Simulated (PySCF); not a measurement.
PySCF input (TPSSh/def2-TZVPD):

```python
from pyscf import gto, scf, dft

mol = gto.M(
    atom='''
    F    -1.24266727    0.45784557   -0.84355110
    C    -0.34057539    0.08116397    0.06912834
    F    -1.01240281   -0.28696499    1.16538175
    C     0.91024792    0.91430640    0.23464563
    C     1.56088113   -0.14473149   -0.23256775
    O     0.47768892   -1.01079204   -0.42950334
    H     1.12676465    1.90769370    0.57812612
    H     2.56403278   -0.46371582   -0.46581252
    ''',
    basis='def2-tzvpd',
    charge=0,
    spin=0,
    verbose=4,
)

mf = dft.RKS(mol, xc='tpssh').density_fit(auxbasis='def2-universal-jkfit')
mf.grids.level = 3
mf.conv_tol = 1e-9
mf.max_cycle = 100
mf.max_memory = 1500
mf.kernel()
if not mf.converged:
    mf = mf.newton()
    mf.kernel(mf.make_rdm1())
mf.analyze()
```

Output:

```
PySCF version 2.14.0

[INPUT] verbose = 4
[INPUT] num. atoms = 8
[INPUT] num. electrons = 46
[INPUT] charge = 0
[INPUT] spin (= nelec alpha-beta = 2S) = 0
[INPUT] symmetry False subgroup None
[INPUT] Mole.unit = angstrom
[INPUT] Symbol           X                Y                Z      unit          X                Y                Z       unit  Magmom
[INPUT]  1 F     -1.242667270000   0.457845570000  -0.843551100000 AA   -2.348300804261   0.865202734645  -1.594080551076 Bohr   0.0
[INPUT]  2 C     -0.340575390000   0.081163970000   0.069128340000 AA   -0.643594211867   0.153377674482   0.130633630046 Bohr   0.0
[INPUT]  3 F     -1.012402810000  -0.286964990000   1.165381750000 AA   -1.913164038640  -0.542285238439   2.202252338066 Bohr   0.0
[INPUT]  4 C      0.910247920000   0.914306400000   0.234645630000 AA    1.720119274255   1.727788689937   0.443415977026 Bohr   0.0
[INPUT]  5 C      1.560881130000  -0.144731490000  -0.232567750000 AA    2.949637848702  -0.273502877700  -0.439489352906 Bohr   0.0
[INPUT]  6 O      0.477688920000  -1.010792040000  -0.429503340000 AA    0.902701231539  -1.910120124490  -0.811643682186 Bohr   0.0
[INPUT]  7 H      1.126764650000   1.907693700000   0.578126120000 AA    2.129276595341   3.605018622558   1.092500032257 Bohr   0.0
[INPUT]  8 H      2.564032780000  -0.463715820000  -0.465812520000 AA    4.845319728607  -0.876295899428  -0.880258088193 Bohr   0.0

nuclear repulsion = 243.222171338894
number of shells = 91
number of NR pGTOs = 343
number of NR cGTOs = 249
basis = def2-tzvpd
ecp = {}

******** <class 'pyscf.df.df_jk.DFRKS'> ********
method = DFRKS
initial guess = minao
damping factor = 0
level_shift factor = 0
DIIS = <class 'pyscf.scf.diis.CDIIS'>
diis_start_cycle = 1
diis_space = 8
diis_damp = 0
SCF conv_tol = 1e-09
SCF conv_tol_grad = None
SCF max_cycles = 100
direct_scf = False
XC library pyscf.dft.libxc version 7.1.2
    S. Lehtola, C. Steigemann, M. J. T. Oliveira, and M. A. L. Marques,  SoftwareX 7, 1–5 (2018)
XC functionals = tpssh
    V. N. Staroverov, G. E. Scuseria, J. Tao, and J. P. Perdew,  J. Chem. Phys. 119, 12129 (2003)
radial grids:
    Treutler-Ahlrichs [JCP 102, 346 (1995); DOI:10.1063/1.469408] (M4) radial grids

becke partition: Becke, JCP 88, 2547 (1988); DOI:10.1063/1.454033
pruning grids: <function nwchem_prune>
grids dens level: 3
symmetrized grids: False
atomic radii adjust function: <function treutler_atomic_radii_adjust>
small_rho_cutoff = 0
Set gradient conv threshold to 3.16228e-05
Initial guess from minao.
tot grids = 104576
******** <class 'pyscf.df.df.DF'> ********
auxbasis = def2-universal-jkfit
init E= -391.492862987657
  HOMO = -0.289031536554347  LUMO = -0.0777170865938785  gap/eV = 5.75016
cycle= 1 E= -390.376719432603  delta_E= 1.12  |g|= 0.959  |ddm|= 2.78
[...]
cycle= 11 E= -390.528999096648  delta_E= -1.43e-10  |g|= 5.1e-06  |ddm|= 4.38e-05
  HOMO = -0.248967906039738  LUMO = -0.0442339137700678  gap/eV = 5.57110
Extra cycle  E= -390.528999096639  delta_E= 9.09e-12  |g|= 8.13e-06  |ddm|= 1.12e-05
converged SCF energy = -390.528999096639
**** SCF Summaries ****
Total Energy =                        -390.528999096638699
Nuclear Repulsion Energy =             243.222171338893503
One-electron Energy =                -1019.913304616590040
Two-electron Energy =                  386.162134181057752
Two-electron Coulomb Energy =          432.727002518816619
DFT Exchange-Correlation Energy =      -46.564868337758881
HOMO-LUMO gap [eV] =                     5.571095695065687
**** MO energy ****
MO #1   energy= -24.6337760097954  occ= 2
MO #2   energy= -24.633766458608   occ= 2
MO #3   energy= -19.1027930565088  occ= 2
MO #4   energy= -10.3440343747732  occ= 2
MO #5   energy= -10.2081513826919  occ= 2
MO #6   energy= -10.139370500639   occ= 2
MO #7   energy= -1.26701694786708  occ= 2
MO #8   energy= -1.2009570459649   occ= 2
MO #9   energy= -1.07981173563091  occ= 2
MO #10  energy= -0.774924567656466 occ= 2
MO #11  energy= -0.686482853263211 occ= 2
MO #12  energy= -0.593692695171082 occ= 2
MO #13  energy= -0.563364724832464 occ= 2
MO #14  energy= -0.536220203014727 occ= 2
MO #15  energy= -0.532302480648759 occ= 2
MO #16  energy= -0.472964176691587 occ= 2
MO #17  energy= -0.427793075053955 occ= 2
MO #18  energy= -0.415671627216308 occ= 2
MO #19  energy= -0.412636075487524 occ= 2
MO #20  energy= -0.388808325249273 occ= 2
MO #21  energy= -0.379645743726095 occ= 2
MO #22  energy= -0.343476735773024 occ= 2
MO #23  energy= -0.248967906039738 occ= 2
MO #24  energy= -0.0442339137700678 occ= 0
MO #25  energy= 0.0104020317791164 occ= 0
MO #26  energy= 0.0232780298671721 occ= 0
MO #27  energy= 0.0321143496094645 occ= 0
MO #28  energy= 0.0584419864917727 occ= 0
MO #29  energy= 0.0586877597858975 occ= 0
MO #30  energy= 0.0756978008408137 occ= 0
MO #31  energy= 0.080220856336056  occ= 0
MO #32  energy= 0.097370571656906  occ= 0
MO #33  energy= 0.1061601575395    occ= 0
MO #34  energy= 0.116269460404911  occ= 0
MO #35  energy= 0.117939089819389  occ= 0
MO #36  energy= 0.133729978691339  occ= 0
MO #37  energy= 0.145855704713972  occ= 0
MO #38  energy= 0.16479773705145   occ= 0
MO #39  energy= 0.167571619681387  occ= 0
MO #40  energy= 0.169370280161376  occ= 0
MO #41  energy= 0.181123622978695  occ= 0
MO #42  energy= 0.184731441988357  occ= 0
MO #43  energy= 0.198242751822044  occ= 0
MO #44  energy= 0.202854045708475  occ= 0
MO #45  energy= 0.231677013439163  occ= 0
MO #46  energy= 0.235139238279195  occ= 0
MO #47  energy= 0.237232847686098  occ= 0
MO #48  energy= 0.250245363084647  occ= 0
MO #49  energy= 0.258295417867196  occ= 0
MO #50  energy= 0.265719222750152  occ= 0
MO #51  energy= 0.269038196596189  occ= 0
MO #52  energy= 0.273961633913563  occ= 0
MO #53  energy= 0.278809504281694  occ= 0
MO #54  energy= 0.298306012969844  occ= 0
MO #55  energy= 0.309025429818715  occ= 0
MO #56  energy= 0.312229979047911  occ= 0
MO #57  energy= 0.318221598039073  occ= 0
MO #58  energy= 0.345068513393109  occ= 0
MO #59  energy= 0.362297490334236  occ= 0
MO #60  energy= 0.363953349232199  occ= 0
MO #61  energy= 0.373728851419815  occ= 0
MO #62  energy= 0.38785739391962   occ= 0
MO #63  energy= 0.388181878321188  occ= 0
MO #64  energy= 0.40386884419023   occ= 0
MO #65  energy= 0.414780023063218  occ= 0
MO #66  energy= 0.430445138206344  occ= 0
MO #67  energy= 0.442109931777662  occ= 0
MO #68  energy= 0.46744459347016   occ= 0
MO #69  energy= 0.484911473219159  occ= 0
MO #70  energy= 0.502731550008525  occ= 0
MO #71  energy= 0.515113162870139  occ= 0
MO #72  energy= 0.537809864937362  occ= 0
MO #73  energy= 0.552025330882097  occ= 0
MO #74  energy= 0.552160230242623  occ= 0
MO #75  energy= 0.555325069811394  occ= 0
MO #76  energy= 0.566473372815911  occ= 0
MO #77  energy= 0.58579193971358   occ= 0
MO #78  energy= 0.588752748393074  occ= 0
MO #79  energy= 0.599280733722499  occ= 0
MO #80  energy= 0.609197279075606  occ= 0
MO #81  energy= 0.622871679453366  occ= 0
MO #82  energy= 0.637329637972855  occ= 0
MO #83  energy= 0.663006961768753  occ= 0
MO #84  energy= 0.675500439331353  occ= 0
MO #85  energy= 0.683672442174524  occ= 0
MO #86  energy= 0.709029238348052  occ= 0
MO #87  energy= 0.711033267563631  occ= 0
MO #88  energy= 0.715098316852429  occ= 0
MO #89  energy= 0.745350592071379  occ= 0
MO #90  energy= 0.747526942731543  occ= 0
MO #91  energy= 0.764143627860934  occ= 0
MO #92  energy= 0.76697298596926   occ= 0
MO #93  energy= 0.779573232870675  occ= 0
MO #94  energy= 0.798243265445338  occ= 0
MO #95  energy= 0.812579442580766  occ= 0
MO #96  energy= 0.825698048305509  occ= 0
MO #97  energy= 0.826918442057436  occ= 0
MO #98  energy= 0.868757190570648  occ= 0
MO #99  energy= 0.901215041687255  occ= 0
MO #100 energy= 0.901443817824312  occ= 0
MO #101 energy= 0.960493759008308  occ= 0
MO #102 energy= 0.983014023606643  occ= 0
MO #103 energy= 1.00197124086827   occ= 0
MO #104 energy= 1.0072302359891    occ= 0
MO #105 energy= 1.026604643985     occ= 0
MO #106 energy= 1.05608167586029   occ= 0
MO #107 energy= 1.11065699791557   occ= 0
[...]
```
